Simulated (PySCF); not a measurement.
Work out the structure from these simulated measurements.

Formula: C2H9NSi2.

* UV, strongest line: among the 8 lowest singlet transitions: S2 at 6.14 eV (202 nm, f = 0.275) [TDDFT wB97X-D/def2-SVPD]
* Dipole: 0.64 D [wB97X-D/def2-SVPD]
* UV, first state: lowest singlet excitation: 5.78 eV (215 nm, f = 0.003) [TDDFT wB97X-D/def2-SVPD]
* Polarisability: 85.0 au [wB97X-D/def2-SVPD]
* Triplet: lowest triplet excitation (Tamm–Dancoff): 4.24 eV [TDA wB97X-D/def2-SVPD]
* XPS: Si2p3/2 107.0 (×2), C1s 289.4, C1s 291.3, N1s 404.3, Si1s 1846.8 (×2) eV [ΔSCF SCAN, pcX-2 on the ionised atom, pcseg-1 elsewhere, spin-free X2C, 2p3/2 from a spin–orbit splitting computed afterwards within the 2p shell]
* Rotational structure: rotational constants A, B, C: 3.776, 2.529, 1.570 GHz [GFN2-xTB]

Electronic properties: PySCF, gas phase, density fitting. Levels stand in brackets. Geometry: GFN2-xTB; no solvent, vibrations or thermal averaging.

Problem. Give a SMILES that accounts for the data.

Solution. Numbering: `[CH2:1]=[CH:2][N:3]([SiH3:4])[SiH3:5]`. Its formula, C2H9NSi2, gives 1 degree of unsaturation: 0 rings and 1 π bond in the structure found. The core levels belong to: Si2p3/2 107.0 eV, SiH3 silicon [Si4/Si5]; C1s 289.4 eV, terminal =CH2 carbon [C1]; C1s 291.3 eV, vinylic carbon bearing nitrogen [C2]; N1s 404.3 eV, nitrogen bridging silicon atoms [N3]; Si1s 1846.8 eV, SiH3 silicon [Si4/Si5]. One atom of each topological class was ionised and stands for its class. The hole state at 291.3 eV has ⟨S²⟩ = 0.85 against 0.75, so that value is less sure. By its constants the optimised geometry is an asymmetric top. Structure: `C=CN([SiH3])[SiH3]`. Computed isomers that give other values at the same levels: `C1C[SiH2]N[SiH2]1` (core binding energies: Si2p3/2 106.5 (×2), C1s 290.0 (×2), N1s 403.7, Si1s 1846.3 (×2) eV); `N[SiH2]/C=C/[SiH3]` (core binding energies: Si2p3/2 106.5, Si2p3/2 106.6, C1s 289.9, C1s 289.9, N1s 404.6, Si1s 1846.2, Si1s 1846.4 eV); `N[SiH2]/C=C\[SiH3]` (rotational constant A: 8.474 GHz; this holds for the one conformer computed). The assignments are read from this structure; whether some other isomer fits the data as well wasn't checked.

Shape of the structure used: `[CH2:1]=[CH:2][N:3]([SiH3:4])[SiH3:5]`: C1–C2–N3–Si4 -1°.

Time and hardware: 5 timed runs behind this (inputs of 14 atoms) needed 22 s to 2.2 min of wall time each (median 29 s), on one thread of Arm Neoverse V2 or Intel Xeon at 2.7 GHz (where recorded). For example: TDDFT wB97X-D/def2-SVPD, 22 s. Some hosts were shared, so the times are rough.
